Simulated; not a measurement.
The numbers below are computed, except where a source is named.
All-electron atom: Cm I in [Rn] 5f8 6d1 7s1 (not the ground configuration). Level of theory: Dirac Kohn-Sham, PBE, spin-unpolarised, spherical densities, finite nucleus; open shells are shared between the two j in proportion to 2j + 1; Fermi nuclear charge, rms radius 5.8153 fm (a radial shooting solver on a logarithmic mesh with Libxc functionals).

Normalised radial functions P(r) = r R(r) (large component), r in bohr:

r,5f5/2,6d3/2
0.001949,0.0000,0.0001
0.002706,0.0000,0.0002
0.003757,0.0000,0.0003
0.005215,0.0000,0.0007
0.007239,0.0001,0.0016
0.01005,0.0002,0.0034
0.01395,0.0006,0.0071
0.01937,0.0019,0.0146
0.02688,0.0056,0.0283
0.03732,0.0157,0.0506
0.05181,0.0410,0.0794
0.07192,0.0973,0.1012
0.09984,0.2021,0.0870
0.1386,0.3507,0.0107
0.1924,0.4739,-0.1003
0.2671,0.4292,-0.1379
0.3708,0.1040,-0.0142
0.5147,-0.4175,0.1752
0.7145,-0.8462,0.1992
0.9918,-0.9422,-0.0241
1.377,-0.7537,-0.3235
1.911,-0.4777,-0.5072
2.653,-0.2524,-0.5290
3.683,-0.1149,-0.4481
5.113,-0.0446,-0.3230
7.098,-0.0136,-0.1904
9.853,-0.0029,-0.0873
13.68,-0.0004,-0.0279

5f5/2: eigenvalue -3.394 eV, 1 radial node at r = 0.398 bohr, <r> = 1.28 bohr, 90 % of the charge inside 2.10 bohr. 6d3/2: eigenvalue -1.208 eV, 3 radial nodes at r = 0.143, 0.380, 0.966 bohr, <r> = 3.71 bohr, 90 % of the charge inside 6.30 bohr.

Cost: the run behind this took 0.25 s of wall time on one thread (processor not recorded).
